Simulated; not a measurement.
Results of a calculation; reference values are marked as such.
Species: Tm3+. Configuration: [Xe] 4f12 (the NIST ground configuration). Level of theory: scalar-relativistic Kohn-Sham, r2SCAN, spin-polarised, spherical densities, finite nucleus; open shells are filled with parallel spins first (spin-orbit coupling, left out, can overturn this in heavy ions); meta-GGA in the generalised Kohn-Sham scheme; Fermi nuclear charge, rms radius 5.2256 fm (a radial shooting solver on a logarithmic mesh with Libxc functionals).

Radial electron density D(r) = 4 pi r^2 rho(r):

```
   r/bohr * D(r) (the largest magnitude, 125, reaches the edge; | marks zero)
 0.002207 |       *
 0.002528 |         *
 0.002897 |           *
 0.003345 |              *
 0.003833 |                *
 0.004426 |                   *
 0.005071 |                      *
  0.00581 |                          *
  0.00671 |                             *
 0.007688 |                                 *
 0.008808 |                                   *
  0.01017 |                                      *
  0.01165 |                                       *
  0.01335 |                                        *
  0.01542 |                                        *
  0.01767 |                                       *
  0.02024 |                                     *
  0.02337 |                                    *
  0.02678 |                                   *
  0.03068 |                                    *
  0.03543 |                                       *
  0.04059 |                                            *
  0.04651 |                                                *
  0.05371 |                                                    *
  0.06154 |                                                      *
  0.07107 |                                                    *
  0.08142 |                                                *
  0.09328 |                                            *
   0.1077 |                                         *
   0.1234 |                                          *
   0.1414 |                                             *
   0.1633 |                                                *
   0.1871 |                                               *
   0.2143 |                                          *
   0.2475 |                                *
   0.2836 |                         *
   0.3249 |                      *
   0.3753 |                       *
   0.4299 |                          *
   0.4926 |                          *
   0.5688 |                       *
   0.6517 |                  *
   0.7467 |            *
   0.8623 |         *
   0.9879 |      *
    1.141 |     *
    1.307 |    *
    1.498 |  *
     1.73 | *
    1.982 |*
     2.27 |*
    2.622 *
    3.004 *
    3.441 *
    3.974 *
    4.553 *
```

D(r) has 4 maxima, at r = 0.0137, 0.0615, 0.171, 0.466 bohr, and minima at 0.0264, 0.112, 0.330 bohr, inside which lie 1.93, 11.11, 29.64 electrons.

Cost: the calculation behind this took 0.28 s on one thread (processor not recorded).
